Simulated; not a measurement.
`C=C[SiH2][SnH3]` → `[SiH3][CH]1[CH2][SnH2]1`  (isomerisation)

Computed with an electronic-structure code on PBE0-D4/def2-TZVP structures; ΔE is electronic, products minus reactants. CCSD(T)/CBS adds triple-zeta CCSD(T) − MP2 to the extrapolated MP2 energy (def2 sets, frozen cores). Functionals use def2-TZVPP. def2 core potentials past Kr. For Sn outer-core shells are correlated without core-valence functions, which leaves a few kJ/mol of doubt a bond. Each species was taken in one conformer, which may not be the lowest.

```
             level  ΔE (kJ/mol)
           ωB97X-V         51.3
            B2PLYP         34.1
               PBE         29.5
            r2SCAN         31.9
              PBE0         41.4
    MP2/def2-TZVPP         30.0
SCS-MP2/def2-QZVPP         33.0
     MP2/CBS(def2)         23.6
```

What does CCSD(T)/CBS give? (An estimate is asked.)

The program gave: +35.3 kJ/mol. The listed levels differ from it by 16.0, -1.2, -5.8, -3.4, 6.1, -5.3, -2.3, -11.7 kJ/mol.

Largest T1 diagnostic among the species: 0.016.

The D4 term adds −8.1 kJ/mol with B3LYP and −3.9 kJ/mol with PBE0; it sums over pairs of atoms, weighted by their polarisabilities, and B3LYP, whose exchange is more repulsive, gets the larger term. From PBE to PBE0 (25 % exact exchange), in def2-TZVPP and without D4, ΔE moves by +11.9 kJ/mol. In def2-TZVPP, CCSD(T) changes the Hartree–Fock value by −25.5 kJ/mol (the triples alone add −5.4 kJ/mol) and MP2 changes it by −37.2 kJ/mol.

B3LYP here is the variant with VWN-RPA as its local correlation; programs differ in this.

CCSD(T)/CBS has its own doubt, a few kJ/mol and more with outer-core shells, so smaller differences from it don't rank the levels.

Wall times of runs on species here (12 atoms): PBE0-D4/def2-TZVPP single point (2 runs), 2.3 to 3.9 s each; wB97X-V/def2-TZVPP single point (2 runs), 5 to 10 s each; MP2/def2-QZVPP single point (2 runs), 17 to 33 s each; PBE0-D4/def2-TZVP relaxation (2 runs), 23 to 49 s each; CCSD(T)/def2-TZVPP single point (2 runs), 64 s to 4.6 min each. They ran on 4 threads of Arm Neoverse V1 or Intel Xeon 6975P-C. The hosts were shared, so the times are rough. The program was a development build.
